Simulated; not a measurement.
Question: These are the eigenvalues of the occupied orbitals of an atom or ion with whole-number occupations (Ry). Method: Dirac Kohn-Sham, PBE, spin-unpolarised, spherical densities, finite nucleus; Fermi nuclear charge, rms radius of each element as measured or else 0.836 A^(1/3) + 0.57 fm; computed with a radial shooting solver on a logarithmic mesh with Libxc functionals.

1s1/2: -11551.04
2s1/2: -2268.438
2p1/2: -2201.604
2p3/2: -1673.029
3s1/2: -596.2667
3p1/2: -564.5490
3p3/2: -438.9359
3d3/2: -389.1795
3d5/2: -365.8449
4s1/2: -164.4968
4p1/2: -149.4416
4p3/2: -114.7486
4d3/2: -91.11391
4d5/2: -85.11069
4f5/2: -53.97555
4f7/2: -52.26985
5s1/2: -41.08093
5p1/2: -34.68035
5p3/2: -25.38893
5d3/2: -16.04335
5d5/2: -14.68666
6s1/2: -8.46760
6p1/2: -6.45889
6p3/2: -4.90350
5f5/2: -4.22220
5f7/2: -4.00071

Which element is it, and in what charge state? The configuration may be excited. Open shells, if any, are shared by 2j + 1.

Answer: Z = 104, rutherfordium, charge +4: Rf4+ in [Rn] 5f14. The list shows which subshells hold electrons but not how many an open one holds; the 1s level, -5775.5 hartree, gives Z - s = 107.5 by -(Z - s)^2/2, which with screening and relativity narrows Z to a few neighbours, and the depths of the outer levels then fix element, charge and occupations together.

Run time: the calculation behind this took 0.2 s on one thread (processor not recorded).
